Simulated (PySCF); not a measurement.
Al(Cl)2(Me)(NH3) (CH6AlCl2N), SMILES N.[Cl][Al]([Cl])[CH3] (of its parts, which are bonded in the computed structure), neutral, multiplicity 1.

Coordinates come from a PBE0-D3(BJ)/def2-SVP optimisation. The structure was generated by enumeration; whether it is a known compound was not checked.

Two levels are set side by side: PBE/def2-TZVP (PySCF) and B3LYP/def2-TZVP (PySCF). Same geometry, gas phase. Differences are taken from unrounded values.

```json
[
 {"quantity": "orbital gap (eV)", "B3LYP": "7.03", "PBE": "5.50", "PBE minus B3LYP": "-1.53"},
 {"quantity": "highest occupied level (eV)", "B3LYP": "-7.71", "PBE": "-6.63", "PBE minus B3LYP": "1.08"},
 {"quantity": "lowest empty level (eV)", "B3LYP": "-0.69", "PBE": "-1.13", "PBE minus B3LYP": "-0.45"},
 {"quantity": "dipole moment (D)", "B3LYP": "5.97", "PBE": "5.87", "PBE minus B3LYP": "-0.10"},
 {"quantity": "mean polarisability (bohr³)", "B3LYP": "69.7", "PBE": "72.2", "PBE minus B3LYP": "2.5"}
]
```

Without exact exchange PBE keeps part of each electron's self-repulsion, which lifts occupied levels and narrows the gap. Loosely held outer electrons make PBE densities more polarisable. Differences between two approximate levels are no errors against the true value.

Rough cost on one machine, each run with all the roots and properties that it gave: B3LYP against PBE within a factor of 2.
